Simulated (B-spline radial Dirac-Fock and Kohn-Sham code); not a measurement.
## X-ray scattering factor of Ac⁶⁵⁺

System: actinium as Ac⁶⁵⁺, [Ar] 3d6.

Model: configuration-average Dirac-Fock orbitals. Program: a B-spline atomic structure program. f₀ is the Fourier transform of the spherical electron density, S the Waller-Hartree incoherent function, and s = sin θ/λ. The electron scattering factor follows from the Mott-Bethe formula f_e = 0.023934 Å⁻¹·(Z − f₀)/s².

```
s (Å⁻¹)      f₀       S  f_e (Å)
      0  24.000   0.000        –
   0.05  23.993   0.006  622.349
    0.1  23.973   0.025  155.636
   0.15  23.939   0.055   69.207
    0.2  23.892   0.098   38.957
   0.25  23.831   0.153   24.956
    0.3  23.758   0.220   17.350
   0.35  23.671   0.299   12.764
    0.4  23.572   0.389    9.787
   0.45  23.460   0.490    7.746
    0.5  23.336   0.601    6.286
    0.6  23.052   0.856    4.384
    0.7  22.722   1.150    3.237
    0.8  22.350   1.479    2.492
    0.9  21.939   1.840    1.982
      1  21.493   2.229    1.616
    1.1  21.014   2.642    1.345
    1.2  20.508   3.076    1.138
    1.4  19.428   3.987    0.850
    1.6  18.285   4.935    0.661
    1.8  17.110   5.892    0.531
      2  15.933   6.838    0.437
    2.5  13.140   9.058    0.291
      3  10.764  10.980    0.208
    3.5   8.915  12.590    0.156
      4   7.566  13.929    0.122
      5   5.952  16.002    0.080
      6   5.066  17.544    0.056
```

f₀ starts at the number of electrons, 24, and has fallen to half at s ≈ 2.74 Å⁻¹. The sum of ⟨r²⟩ over the electrons is 0.3677 bohr². For an ion f_e diverges as s goes to zero, because of the net charge.

Values without a named source are computed, but for edge energies of neutral atoms, which are taken from tables.
